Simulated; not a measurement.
Ionisation ladder of rubidium, from Rb XIX to Rb XXIV. Each ion is in the ground configuration listed by NIST, and IE = E(next ion) - E(this ion). Method: Dirac Kohn-Sham, PBE, spin-unpolarised, spherical densities, finite nucleus; open shells are shared between the two j in proportion to 2j + 1; Fermi nuclear charge, rms radius 4.2036 fm; computed with a radial shooting solver on a logarithmic mesh with Libxc functionals.

species,configuration,E (hartree),"IE, Delta-SCF (eV)",-e(HOMO) (eV),HOMO,<r> HOMO (bohr),"IE, NIST (eV)",kind,error (eV)
Rb XIX,[Ar] 3d1,-2806.22254,704.80,676.62,3d5/2,0.416,706,theory,-1.2
Rb XX,[Ar],-2780.32171,863.42,833.93,3p3/2,0.450,857,semi-emp.,+6.4
Rb XXI,[Ne] 3s2 3p5,-2748.59177,914.42,884.45,3p3/2,0.444,905,semi-emp.,+9.1
Rb XXII,[Ne] 3s2 3p4,-2714.98746,966.12,935.68,3p3/2,0.439,959,semi-emp.,+7.2
Rb XXIII,[Ne] 3s2 3p3,-2679.48334,1018.4,987.58,3p3/2,0.434,1024,semi-emp.,-5.6
Rb XXIV,[Ne] 3s2 3p2,-2642.05663,1071.3,1040.1,3p3/2,0.430,1080,semi-emp.,-8.7

Reference values: NIST Atomic Spectra Database (exp. = measured, semi-emp. = semi-empirical, theory = theoretical value adopted there). Errors are taken from the NIST values before rounding. The ionisation energy per charge of the ion left behind rises most, in proportion, at Rb XX ([Ar]), from 37.095 to 43.171 eV. Against the entries that are not theoretical the mean signed error is +0.2 % and the largest +1.0 %. Spin polarisation and multiplet splitting are left out, so open shells lie too high by an amount that depends on their filling. Sharing an open shell by 2j + 1 raises it above the true ground level by a part of the spin-orbit splitting, which enters the differences from NIST.

Beside tabulated values, note that spin-unpolarised runs miss the spin-polarisation part of the exchange energy of open shells.

Run times: 7 timed runs behind this took 0.08 to 5.4 s of wall time each (median 0.08 s), on one thread (processor not recorded).
